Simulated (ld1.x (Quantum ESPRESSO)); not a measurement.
**Building the TM potential for Se (Z = 34) (PBE, scalar-relativistic).**

Input for ld1.x (Quantum ESPRESSO) 7.5:

```
&input
   title='Se', zed=34., rel=1, dft='PBE', iswitch=3,
   config='[Ar] 3d10 4s2 4p4',
   nld=3, rlderiv=1.70, eminld=-6.0, emaxld=5.0, deld=0.02
 /
 &inputp
   pseudotype=2, tm=.true., lloc=0,
   nlcc=.false.,
   file_pseudopw='Se.UPF', file_wfcaegen='ae.wfc', file_wfcncgen='nc.wfc', file_beta='beta', file_chi='chi'
 /
3
4P  2  1   4.00   0.00  1.55  1.55  0.0
3D  3  2  10.00   0.00  0.60  0.60  0.0
4S  1  0   2.00   0.00  1.50  1.50  0.0
 &test
   configts(1)='3d10 4s2 4p4'
 /
```

Command:

```bash
ld1.x < Se.in > Se.out
```

The program printed (shortened: banner, matrices, multipoles, cross overlaps and the repeated all-electron block are left out):

```
[... start of the log left out ...]
     Ekin =    4959.210068 Ry,    2479.605034 Ha,   67473.490323 eV
     Encl =  -11716.142983 Ry,   -5858.071491 Ha, -159406.246009 eV
     Eh   =    2072.608841 Ry,    1036.304420 Ha,   28199.279851 eV
     Exc  =    -175.606838 Ry,     -87.803419 Ha,   -2389.252753 eV

     normalization and overlap integrals

     s(1S/1S) =  1.000000  <r> =   0.0441  <r2> =    0.0026  r(max) =   0.0287
     s(2S/2S) =  1.000000  <r> =   0.1959  <r2> =    0.0453  r(max) =   0.1651
     s(2P/2P) =  1.000000  <r> =   0.1711  <r2> =    0.0359  r(max) =   0.1318
     s(3S/3S) =  1.000000  <r> =   0.5740  <r2> =    0.3794  r(max) =   0.5021
     s(3P/3P) =  1.000000  <r> =   0.5896  <r2> =    0.4078  r(max) =   0.5021
     s(3D/3D) =  1.000000  <r> =   0.6306  <r2> =    0.4978  r(max) =   0.4544
     s(4S/4S) =  1.000000  <r> =   1.7954  <r2> =    3.7077  r(max) =   1.5085
     s(4P/4P) =  1.000000  <r> =   2.3024  <r2> =    6.2781  r(max) =   1.8196

     ------------------------ End of All-electron run ------------------------

     --------------------- Generating NC pseudopotential ---------------------

      Generating local pot.: lloc=0, matching radius rcloc =   1.5000

      Wfc   4P  rcut= 1.566  Using Troullier-Martins method

      Wfc   3D  rcut= 0.606  Using Troullier-Martins method

     ------------------- End of pseudopotential generation -------------------

     Computing logarithmic derivative in   1.69878

 %%%%%%%%%%%%%%%%%%%%%%%%%%%%%%%%%%%%%%%%%%%%%%%%%%%%%%%%%%%%%%%%%%%%%%%%%%%%%%
     Error in routine run_pseudo (1):
     Errors in PS-KS equation
 %%%%%%%%%%%%%%%%%%%%%%%%%%%%%%%%%%%%%%%%%%%%%%%%%%%%%%%%%%%%%%%%%%%%%%%%%%%%%%

     stopping ...
```

The run stopped because the pseudo-atom solver did not find the valence states with the expected number of nodes, which is the usual sign of a ghost state.

The run took about 0.39 s on one core of a shared server CPU.
